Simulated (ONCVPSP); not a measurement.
# Pseudopotential generation for Sn (Z = 50): ONCV, LDA (Perdew-Wang 92), scalar-relativistic.

Input for ONCVPSP 4.0.1:

```
# ATOM AND REFERENCE CONFIGURATION
# atsym  z   nc   nv     iexc    psfile
  Sn 50.00    8    3  -001012      upf
#
#   n    l    f
    1    0    2.00
    2    0    2.00
    2    1    6.00
    3    0    2.00
    3    1    6.00
    3    2   10.00
    4    0    2.00
    4    1    6.00
    4    2   10.00
    5    0    2.00
    5    1    2.00
#
# PSEUDOPOTENTIAL AND OPTIMIZATION
# lmax
    2
#
#   l,   rc,      ep,       ncon, nbas, qcut
    0    1.50    0.00    4    7    5.20
    1    2.80    0.00    5    9    2.40
    2    1.55    0.00    5   10   11.30
#
# LOCAL POTENTIAL
# lloc, lpopt,  rc(5),   dvloc0
    4    5    0.95    0.00
#
# VANDERBILT-KLEINMAN-BYLANDER PROJECTORs
# l, nproj, debl
    0    1    1.90
    1    1    2.90
    2    3    0.50
#
# MODEL CORE CHARGE
# icmod, fcfact, rcfact
    3    5.25    1.20
#
# LOG DERIVATIVE ANALYSIS
# epsh1, epsh2, depsh
   -2.00    5.00    0.02
#
# OUTPUT GRID
# rlmax, drl
    6.00    0.01
#
# TEST CONFIGURATIONS
# ncnf
    4
# nvcnf
#   n    l    f
    3
    4    2   10.00
    5    0    2.00
    5    1    1.00
#
    3
    4    2   10.00
    5    0    2.00
    5    1    0.00
#
    3
    4    2   10.00
    5    0    1.00
    5    1    0.00
#
    3
    4    2   10.00
    5    0    2.00
    5    1    1.50
#
```

Command:

```bash
oncvpsp.x < Sn.dat > Sn.out
```

The program printed (shortened: citation, most of the input echo, consistency checks and plot data are left out):

```
ONCVPSP  (Optimized Norm-Conservinng Vanderbilt PSeudopotential)
scalar-relativistic version 4.0.1

#   n    l    f        energy (Ha)
    1    0    2.00    -1.0650008E+03
    2    0    2.00    -1.6081037E+02
    2    1    6.00    -1.4444786E+02
    3    0    2.00    -3.1012425E+01
    3    1    6.00    -2.5665022E+01
    3    2   10.00    -1.7407746E+01
    4    0    2.00    -4.9118186E+00
    4    1    6.00    -3.2913726E+00
    4    2   10.00    -9.5195564E-01
    5    0    2.00    -3.9728240E-01
    5    1    2.00    -1.4213463E-01

Reference configufation results
  iterations    21
  all-electron total energy (Ha)   -6.17186696D+03

Begin loop to  construct optimized pseudo wave functions
and semi-local pseudopoentials for all angular momenta

Calculating optimized projector #   1

 for l=   0

    Fraction of norm inside rc  0.120439
    Optimizing pswf for qcut=   5.20 a_B^-1,  ecut=  13.53 Ha

optimize: ERROR ps0norm > uunorm, code will stop
```

The run stopped because the continuity conditions at rc already need more norm inside rc than the all-electron wave has, so norm conservation cannot be met.

The run took about 0.26 s on one core of a shared server CPU.
